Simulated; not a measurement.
No III, configuration [Rn] 5f14. Method: scalar-relativistic Kohn-Sham, PW91, spin-polarised, spherical densities, point nucleus; computed with a radial shooting solver on a logarithmic mesh with Libxc functionals.

Normalised radial functions P(r) = r R(r), r in bohr:

| r | 6s | 5f |
|---|---|---|
| 0.0007631 | 0.0841 | 0.0000 |
| 0.001026 | 0.0988 | 0.0000 |
| 0.001368 | 0.1139 | 0.0000 |
| 0.00184 | 0.1295 | 0.0000 |
| 0.002454 | 0.1429 | 0.0000 |
| 0.003299 | 0.1521 | 0.0000 |
| 0.004436 | 0.1524 | 0.0000 |
| 0.005916 | 0.1387 | 0.0000 |
| 0.007954 | 0.1040 | 0.0001 |
| 0.01061 | 0.0452 | 0.0003 |
| 0.01426 | -0.0401 | 0.0009 |
| 0.01918 | -0.1369 | 0.0026 |
| 0.02558 | -0.2101 | 0.0068 |
| 0.03439 | -0.2122 | 0.0177 |
| 0.04586 | -0.0999 | 0.0418 |
| 0.06166 | 0.1164 | 0.0939 |
| 0.0829 | 0.2981 | 0.1901 |
| 0.1106 | 0.2403 | 0.3315 |
| 0.1487 | -0.1110 | 0.4912 |
| 0.1983 | -0.4181 | 0.5643 |
| 0.2666 | -0.2265 | 0.4179 |
| 0.3584 | 0.3795 | -0.0107 |
| 0.478 | 0.5915 | -0.5622 |
| 0.6427 | -0.0308 | -0.9771 |
| 0.8572 | -0.8474 | -1.0457 |
| 1.152 | -1.0957 | -0.8415 |
| 1.549 | -0.7516 | -0.5502 |
| 2.067 | -0.3241 | -0.3081 |
| 2.779 | -0.0814 | -0.1415 |
| 3.706 | -0.0118 | -0.0540 |
| 4.982 | -0.0007 | -0.0138 |

6s: eigenvalue -79.360 eV, 5 radial nodes at r = 0.0125, 0.0531, 0.137, 0.300, 0.636 bohr, <r> = 1.20 bohr, 90 % of the charge inside 1.71 bohr. 5f: eigenvalue -21.009 eV, 1 radial node at r = 0.356 bohr, <r> = 1.05 bohr, 90 % of the charge inside 1.69 bohr.

Cost: the run behind this took 0.44 s on one thread (processor not recorded).
